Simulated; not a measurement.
`BB(C)I` + `CNC` → `BN(C)C` + `CBI` at 700 K and 1 bar (cleavage of the B–B bond).

Calculated with an electronic-structure code (gas phase, PBE0-D4/def2-TZVP geometries, no zero-point term in ΔE). CCSD(T)/CBS is the MP2 limit (def2-TZVPP, def2-QZVPP) plus CCSD(T) − MP2 in def2-TZVPP, frozen cores. Elements past krypton have def2 core potentials. For I outer-core shells are correlated without core-valence functions, which leaves a few kJ/mol of doubt a bond. Close contacts that the SMILES don't draw, and that count in the energies: I···B 2.66 Å in `BB(C)I`.

```
 species  CCSD(T)/CBS energy (Eh)  H − E (kJ/mol)  S (J/(mol·K))
`BB(C)I`               -388.09126           227.0          446.1
   `CNC`               -135.00321           296.9          352.4
`BN(C)C`               -160.43703           343.5          394.2
   `CBI`               -362.71826           178.2          380.3
```

H − E and S are ideal-gas, rigid-rotor, harmonic terms from PBE0-D4/def2-TZVP, for one conformer and one mirror image of each species. 1 Eh = 2625.50 kJ/mol, R = 8.31446 J/(mol·K).

**Question.** By hand: ΔE, ΔH, ΔS and ΔG.

**Answer.** ΔE = (-160.43703) + (-362.71826) − (-388.09126) − (-135.00321) = -0.06082 Eh = -159.7 kJ/mol. Δ(H − E) = 343.5 + 178.2 − 227.0 − 296.9 = -2.2, so ΔH = -161.9 kJ/mol. ΔS = 394.2 + 380.3 − 446.1 − 352.4 = -24.0 J/(mol·K). ΔG = -161.9 − 700 × (-24.0)/1000 = -145.1 kJ/mol.

**Question.** By hand: the equilibrium constant, and the temperature at which ΔG would vanish if ΔH and ΔS stayed fixed.

**Answer.** log₁₀ K = −ΔG/(RT ln 10) = 10.8. ΔG = 0 at ΔH/ΔS = 6746 K, far beyond where these terms or the molecules hold.

ΔH outweighs TΔS. A doubt of 5 kJ/mol in ΔE shifts log₁₀ K by 0.4 here. Other conformers and mirror images would add mixing entropy, several J/(mol·K) or more a flexible species. Modes under 60 cm⁻¹, often nearly free rotors, make the harmonic entropy too high. These are equilibria of isolated gas molecules and say nothing of rates. Largest T1 diagnostic: 0.012 (customary marks: 0.02 for closed shells, 0.045 for open ones).

Wall-clock times of runs on species here (7 to 12 atoms): PBE0-D4/def2-TZVPP single point (4 runs), 1.7 to 6 s each; MP2/def2-QZVPP single point (4 runs), 9 to 55 s each; PBE0-D4/def2-TZVP relaxation (4 runs), 11 to 50 s each; CCSD(T)/def2-TZVPP single point (4 runs), 26 s to 3.8 min each; PBE0-D4/def2-TZVP vibrational analysis (4 runs), 51 s to 5 min each. They ran on 2 threads of Intel Xeon 6975P-C (where recorded). Some hosts were shared, and the program was a development build.
